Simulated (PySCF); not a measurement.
PySCF input (PW6B95/def2-TZVPD):

```python
from pyscf import gto, scf, dft

mol = gto.M(
    atom='''
    Cs   -0.00000000   -0.00000000   -1.65715595
    I     0.00000000    0.00000000    1.71969014
    ''',
    basis='def2-tzvpd',
    ecp='def2-tzvp',
    charge=0,
    spin=0,
    verbose=4,
)

mf = dft.RKS(mol, xc='pw6b95').density_fit(auxbasis='def2-universal-jkfit')
mf.grids.level = 3
mf.conv_tol = 1e-9
mf.max_cycle = 100
mf.max_memory = 1500
mf.kernel()
if not mf.converged:
    mf = mf.newton()
    mf.kernel(mf.make_rdm1())
mf.analyze()
```

From its output:

```
macro= 88  E= -318.12506335702  delta_E= 2.02095e-08  |g|= 0.00061015  2 KF 13 JK
macro= 89  E= -318.125063503085  delta_E= -1.46065e-07  |g|= 0.0014746  2 KF 8 JK
macro= 90  E= -318.125063415883  delta_E= 8.7202e-08  |g|= 0.000625651  1 KF 6 JK
macro= 91  E= -318.125063448509  delta_E= -3.26253e-08  |g|= 0.000474808  1 KF 6 JK
macro= 92  E= -318.125063501154  delta_E= -5.26458e-08  |g|= 0.00030417  1 KF 7 JK
macro= 93  E= -318.1250631975  delta_E= 3.03655e-07  |g|= 0.000458877  2 KF 12 JK
macro= 94  E= -318.125062952825  delta_E= 2.44675e-07  |g|= 0.000589543  2 KF 13 JK
macro= 95  E= -318.125061009649  delta_E= 1.94318e-06  |g|= 0.000589504  2 KF 12 JK
macro= 96  E= -318.125063615257  delta_E= -2.60561e-06  |g|= 0.000189874  2 KF 8 JK
macro= 97  E= -318.125063529457  delta_E= 8.58004e-08  |g|= 0.0015072  2 KF 7 JK
macro= 98  E= -318.125063428801  delta_E= 1.00656e-07  |g|= 0.000569832  2 KF 9 JK
macro= 99  E= -318.125063453645  delta_E= -2.48435e-08  |g|= 0.000281581  1 KF 5 JK
Canonicalize SCF orbitals
macro X = 100  E=-318.125063453645  |g|= 0.000281581  total 200 KF 1012 JK
SCF not converged.
SCF energy = -318.125063453645
**** SCF Summaries ****
Total Energy =                        -318.125063453644600
Nuclear Repulsion Energy =              35.259194314360954
One-electron Energy =                 -624.425247622244001
Two-electron Energy =                  271.040989854238433
Two-electron Coulomb Energy =          296.709031605833786
```

Convergence was not reached.
